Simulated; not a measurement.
Species: Am0.5+. Configuration: [Rn] 5f4.5 7s2 7p2 (fractional occupations, a model configuration).

Calculated with a radial shooting solver on a logarithmic mesh with Libxc functionals: Dirac Kohn-Sham, PBE, spin-unpolarised, spherical densities, point nucleus; open shells are shared between the two j in proportion to 2j + 1.

Energy parts (eV):
total: -830494.71
kinetic: 1038953.51
electron-nucleus: -2161981.41
Hartree: 306343.19
exchange-correlation: -13810.01

Orbitals (lengths in bohr, moments of r in powers of bohr; r(90%) holds 90 % of the orbital's charge):
| orbital | occ. | eigenvalue (eV) | r(90%) | <r^4> |
|---|---|---|---|---|
| 1s1/2 | 2 | -125357.7 | 0.0241 | 1.641e-07 |
| 2s1/2 | 2 | -23715.71 | 0.0852 | 0.00002192 |
| 2p1/2 | 2 | -22883.03 | 0.0736 | 0.00001244 |
| 2p3/2 | 4 | -18384.17 | 0.0878 | 0.00002484 |
| 3s1/2 | 2 | -6063.808 | 0.207 | 0.0007790 |
| 3p1/2 | 2 | -5687.084 | 0.199 | 0.0006577 |
| 3p3/2 | 4 | -4641.583 | 0.226 | 0.001088 |
| 3d3/2 | 4 | -4056.275 | 0.201 | 0.0006825 |
| 3d5/2 | 6 | -3848.303 | 0.209 | 0.0007866 |
| 4s1/2 | 2 | -1589.552 | 0.435 | 0.01555 |
| 4p1/2 | 2 | -1418.548 | 0.437 | 0.01573 |
| 4p3/2 | 4 | -1141.503 | 0.489 | 0.02473 |
| 4d3/2 | 4 | -872.7065 | 0.495 | 0.02545 |
| 4d5/2 | 6 | -822.3571 | 0.510 | 0.02877 |
| 4f5/2 | 6 | -468.6503 | 0.512 | 0.02896 |
| 4f7/2 | 8 | -455.1636 | 0.519 | 0.03072 |
| 5s1/2 | 2 | -373.7181 | 0.883 | 0.2682 |
| 5p1/2 | 2 | -305.7537 | 0.922 | 0.3171 |
| 5p3/2 | 4 | -237.3807 | 1.03 | 0.5011 |
| 5d3/2 | 4 | -138.1739 | 1.17 | 0.8044 |
| 5d5/2 | 6 | -127.9005 | 1.21 | 0.9189 |
| 5f5/2 | 1.92857 | -21.6958 | 1.83 | 5.088 |
| 5f7/2 | 2.57143 | -20.2912 | 1.87 | 5.628 |
| 6s1/2 | 2 | -68.1036 | 1.90 | 5.804 |
| 6p1/2 | 2 | -47.3341 | 2.12 | 8.858 |
| 6p3/2 | 4 | -35.0079 | 2.43 | 15.34 |
| 7s1/2 | 2 | -10.7839 | 4.68 | 209.4 |
| 7p1/2 | 0.666667 | -6.5284 | 5.68 | 451.8 |
| 7p3/2 | 1.33333 | -5.0742 | 6.50 | 773.5 |

The highest occupied level is 7p3/2 at -5.074 eV. Summed over all electrons, <r^2> = 111.8 bohr^2, which gives a Langevin (diamagnetic) susceptibility term of -88.5 x 10^-6 cm^3/mol.

The calculation behind this took 0.16 s of wall time on one thread (processor not recorded).
